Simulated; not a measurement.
Single points on InCp* (C₁₀H₁₅In).

```yaml
crystal:
  periodic: [false, false, false]
  atoms:
    - {symbol: In, position_ang: [-0.010674, -0.006656, -2.456349]}
    - {symbol: C, position_ang: [-2.060858, -1.775832, 0.113479]}
    - {symbol: C, position_ang: [-0.927973, -0.799470, -0.023891]}
    - {symbol: C, position_ang: [0.473899, -1.129946, -0.029217]}
    - {symbol: C, position_ang: [1.050236, -2.510747, 0.100973]}
    - {symbol: C, position_ang: [1.221189, 0.101338, -0.036877]}
    - {symbol: C, position_ang: [2.712921, 0.228442, 0.083408]}
    - {symbol: C, position_ang: [0.280887, 1.192740, -0.035754]}
    - {symbol: C, position_ang: [0.627163, 2.649132, 0.086213]}
    - {symbol: C, position_ang: [-1.047398, 0.635846, -0.027316]}
    - {symbol: C, position_ang: [-2.327404, 1.410275, 0.105125]}
    - {symbol: H, position_ang: [-2.296336, -1.977343, 1.182750]}
    - {symbol: H, position_ang: [-1.826875, -2.754746, -0.350966]}
    - {symbol: H, position_ang: [-2.994065, -1.401090, -0.352855]}
    - {symbol: H, position_ang: [2.066363, -2.580847, -0.335996]}
    - {symbol: H, position_ang: [0.421116, -3.275838, -0.396999]}
    - {symbol: H, position_ang: [1.138334, -2.815248, 1.168096]}
    - {symbol: H, position_ang: [3.094301, 1.147592, -0.405053]}
    - {symbol: H, position_ang: [3.032550, 0.276509, 1.148658]}
    - {symbol: H, position_ang: [3.243132, -0.632769, -0.370217]}
    - {symbol: H, position_ang: [1.591698, 2.891476, -0.403514]}
    - {symbol: H, position_ang: [0.723755, 2.956362, 1.151823]}
    - {symbol: H, position_ang: [-0.147181, 3.301400, -0.364908]}
    - {symbol: H, position_ang: [-2.249512, 2.423095, -0.338242]}
    - {symbol: H, position_ang: [-2.609944, 1.548645, 1.172958]}
    - {symbol: H, position_ang: [-3.179306, 0.897670, -0.385338]}
basis:
  gaussian: {orbitals: def2-TZVP, fitting: {mean_field: def2-universal-jkfit}, initial_orbitals: start.molden}
hamiltonian: {xc: hse06, dispersion: d4}
scf: {omitted_lower_state_checks: [starts]}
output: {orbitals: {seedname: orbitals}}
```

The file start.molden holds the orbitals of an earlier run on this structure, at another level or in another basis.

```sh
$ dft run in.yaml --threads 2 --pin off --events-out ev --progress --plain --max-ram 22528MiB --backend cuda --devices 0, --max-vram 18GiB
```

Shortened log:

```
Functional definition: HSE06
1238 factors; integrals over basis functions are off by at most 4.6e-1 eV
1238 factors; integrals over basis functions are off by at most 1.9e-7 eV
mean field evaluation 1: about -15779.9755 eV, gradient 4.4e-1 eV
mean field evaluation 2: about -15779.9643 eV, gradient 3.4e-1 eV
mean field evaluation 4: about -15779.9647 eV, gradient 5.5e-4 eV
mean field -15779.96472014 eV, -579.9030074209 hartree, gradient 1.8e-5 eV, S^2 0.000000; 0 other end points of the search recorded, 0 dependent functions left out
reference -15779.96478701 eV, -579.9030098782 hartree; 48, 48 occupied and 402, 402 virtual orbitals, 1238 factors
Total energy: -15780.68182430 eV, -579.9293605127 hartree
Checks for a lower state left out: starts
```

It took 2.2 s on 2 threads of AMD EPYC 7R13 on a shared host and a share (18 GiB) of an NVIDIA H100 80GB HBM3, peak host memory 0.87 GiB.

As the first input, with `hamiltonian: {xc: pbe, dispersion: d4}`, `output: {forces: true, orbitals: {seedname: orbitals}}` (abridged; 2.6 s):

```
Functional definition: PBE
mean field -15779.20771471 eV, -579.8751879846 hartree, gradient 2.1e-5 eV, S^2 0.000000
Total energy: -15780.08928440 eV, -579.9075850731 hartree
Atom 0 force     0.000457     0.000130     0.174647 eV/Å
Atom 1 force    -0.150467    -0.129423     0.024339 eV/Å
Atom 2 force     0.160718     0.138490    -0.027128 eV/Å
Atom 3 force    -0.084444     0.195633    -0.020196 eV/Å
Atom 4 force     0.076830    -0.183430     0.023422 eV/Å
Atom 5 force    -0.211343    -0.017074    -0.017958 eV/Å
Atom 6 force     0.198267     0.016211     0.020708 eV/Å
Atom 7 force    -0.048083    -0.206478    -0.018243 eV/Å
Atom 8 force     0.045476     0.193544     0.021354 eV/Å
Atom 9 force     0.181144    -0.112022    -0.020867 eV/Å
Atom 10 force    -0.169907     0.103192     0.023589 eV/Å
Atom 11 force     0.062794     0.053499    -0.260855 eV/Å
Atom 12 force    -0.047469     0.249947     0.110451 eV/Å
Atom 13 force     0.240205    -0.083489     0.111191 eV/Å
Atom 14 force    -0.256764     0.028765     0.102215 eV/Å
Atom 15 force     0.149569     0.201393     0.120720 eV/Å
Atom 16 force    -0.021010     0.081515    -0.260520 eV/Å
Atom 17 force    -0.107041    -0.227638     0.117296 eV/Å
Atom 18 force    -0.085482    -0.013424    -0.259706 eV/Å
Atom 19 force    -0.143932     0.212079     0.108360 eV/Å
Atom 20 force    -0.240803    -0.072555     0.117569 eV/Å
Atom 21 force    -0.026376    -0.081831    -0.259864 eV/Å
Atom 22 force     0.188615    -0.173836     0.107515 eV/Å
Atom 23 force    -0.008671    -0.257471     0.104172 eV/Å
Atom 24 force     0.075960    -0.034956    -0.260686 eV/Å
Atom 25 force     0.221755     0.119228     0.118475 eV/Å
Dipole moment:    -0.000661    -0.000417    -0.140386 e Å
Checks for a lower state left out: starts
```

As the first input, with `gaussian: {orbitals: def2-SVP, initial_orbitals: start.molden}`, `correlation: {method: ccsd_t}` and without the key `hamiltonian` (abridged; 6 s):

```
Functional definition: HF
mean field -15683.55529740 eV, -576.3600264838 hartree, gradient 1.7e-6 eV, S^2 0.000000
14 core orbitals not correlated: weight in the atoms' cores, before any rotation towards them, 1.000 or more for the frozen orbitals, at most 0.000 for the correlated occupied ones
second order -40.37152421 eV of doubles, -0.00000000 eV of singles
cycle   1  -41.32498887 eV  change   -9.5e-1 eV  update   1.6e-1
cycle   2  -42.52138614 eV  change    -1.2e0 eV  update   4.7e-2
cycle   3  -42.76557402 eV  change   -2.4e-1 eV  update   2.0e-2
cycle   4  -42.76587896 eV  change   -3.0e-4 eV  update   4.9e-3
cycle   5  -42.76845514 eV  change   -2.6e-3 eV  update   2.5e-3
cycle   6  -42.76874912 eV  change   -2.9e-4 eV  update   7.7e-4
cycle   7  -42.76824547 eV  change    5.0e-4 eV  update   4.5e-4
cycle   8  -42.76823660 eV  change    8.9e-6 eV  update   1.7e-4
cycle   9  -42.76824111 eV  change   -4.5e-6 eV  update   6.6e-5
perturbative correction -1.77786121 eV, -0.0653351945 hartree
Total energy: -15728.10139972 eV, -577.9970655496 hartree
Checks for a lower state left out: starts
```

As the first input, with `gaussian: {orbitals: def2-SVP, initial_orbitals: start.molden}`, `hamiltonian: {xc: pbe0, dispersion: d4}` (abridged; 2 s):

```
Functional definition: PBE0
mean field -15769.58010460 eV, -579.5213798389 hartree, gradient 1.2e-5 eV, S^2 0.000000
Total energy: -15770.34418835 eV, -579.5494593986 hartree
Checks for a lower state left out: starts
```

First input, but with `hamiltonian: {xc: {name: r2SCAN0}, dispersion: d4}` (abridged; 2.7 s):

```
Functional definition: r2SCAN0
mean field -15787.13579098 eV, -580.1665394136 hartree, gradient 1.3e-5 eV, S^2 0.000000
Total energy: -15787.42004296 eV, -580.1769854812 hartree
Checks for a lower state left out: starts
```

Geometry: PBE-D4/def2-SVP.

In the def2 sets In takes a core potential; there is no spin–orbit coupling. HSE06 is defined as in plane-wave codes, on full-range PBE exchange. Correlated methods freeze 14 core orbitals; core or outer-core shells of In are correlated, in sets that lack core-valence functions. Single mean-field runs in def2-TZVP are fitted with def2-universal-jkfit.
